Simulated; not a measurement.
Reactions of C₃H₇FS, SMILES `FCCCS`.

Gas-phase electronic energies from the program, PBE0-D4/def2-TZVP geometries. CCSD(T)/CBS adds triple-zeta CCSD(T) − MP2 to the extrapolated MP2 energy (def2 sets, frozen cores). This one scheme is used for every species. Functionals use def2-TZVPP. Open shells (•) are unrestricted, without spin–orbit coupling. One conformer a species, not always the lowest.

| reaction | PBE0-D4 (kJ/mol) | MP2/CBS(def2) (kJ/mol) | ωB97X-V (kJ/mol) | ωB97M-V (kJ/mol) | CCSD(T)/CBS(def2) (kJ/mol) |
| --- | --- | --- | --- | --- | --- |
| `FCCCS` + `OBF` → `FBOCS` + `CCF` | 48 | 58 | 45 | 48 | 52 |
| `FCCCS` + `OC(F)(F)F` → `FCCOC(F)(F)F` + CH₃SH | 53 | 60 | 46 | 49 | 52 |
| `FCCCS` + CH₄ → `CCCCS` + H–F | -26 | -44 | -19 | -21 | -35 |
| `FCCCS` → `[CH2]CCF`• + `[SH]`• | 327 | 358 | 334 | 336 | 335 |
| `FCCCS` → `[CH]F` + `CCS` | 398 | 403 | 381 | 373 | 376 |

Largest T1 diagnostic: 0.018, for `[CH]F`.

Wall-clock times of runs on species here: PBE0-D4/def2-TZVP vibrational analysis (13 runs), 1.2 s to 5.4 min each. They ran on 2 to 4 threads of various AMD EPYC, Arm Neoverse and Intel Xeon processors (where recorded). Some shared hosts; development build.
